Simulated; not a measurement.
# Isomers

Structures of C₂H₂FSi (charge +1), singlet, relaxed at PBE0-D4/def2-TZVP (vibrations not checked; lower isomers may exist, and structures with a doubtful reference or unclear bonds are left out). Basis: def2-TZVPP; cores frozen in the correlated methods. B3LYP uses VWN-RPA correlation.

Problem. Rank them by CCSD(T) energy, lowest first, and give each one's height above the lowest. Links in brackets join atoms within 1.22 times the sum of their covalent radii (1.1 for two metals). (To be estimated.)
A.
C₂H₂FSi ([F][CH][CH][Si]), total charge +1
```
6
angstrom
C -0.4374 0.4962 -0.4764
Si -1.8274 -0.4004 -1.1636
C 0.6227 -0.1081 0.1043
F 0.6856 -1.4065 0.1948
H -0.4117 1.5868 -0.5114
H 1.4898 0.3883 0.5352
```
B.
C₂H₂FSi ([FH][SiH]1[C][C]1), total charge +1
```
6
angstrom
F 0.5512 -0.8570 1.6095
C 1.6267 -0.9474 -1.1881
C 0.5992 -1.6848 -1.2726
Si 0.3186 -0.3290 -0.1866
H -0.5287 0.8074 0.1934
H 1.0775 -1.6140 1.8335
```
C.
C₂H₂FSi ([F][C][C][SiH2]), total charge +1
```
6
angstrom
F 1.6067 -2.1659 1.1719
C 0.9345 -1.2604 0.6816
C 0.2706 -0.3663 0.1978
Si -0.6727 0.9070 -0.4907
H -0.6474 1.1266 -1.9436
H -1.4916 1.7591 0.3831
```

Solution. The calculation gives: A (0.0 kJ/mol), C (119.2 kJ/mol), B (276.1 kJ/mol). Heights count from the lowest.

Problem. Do PBE-D4, r2SCAN-D4, PBE0-D4, B3LYP-D4, wB97M-V, HF, MP2 give the same order? (Judge from chemistry; the calculation decides.)

Solution. The calculation gives: All do.

T1 diagnostic: at most 0.019. The restricted Hartree–Fock reference is unstable towards an unrestricted one at one or more of these structures.

For scale, one of the runs: CCSD(T)/def2-TZVPP, 163 basis functions, launched by `dft run in.yaml --threads 2 --pin off --events-out ev --progress --plain --max-ram 4352MiB`. The run took 23 s on 2 CPU threads of an Arm Neoverse V2 (shared host), with 1.2 GiB of host memory at its peak.
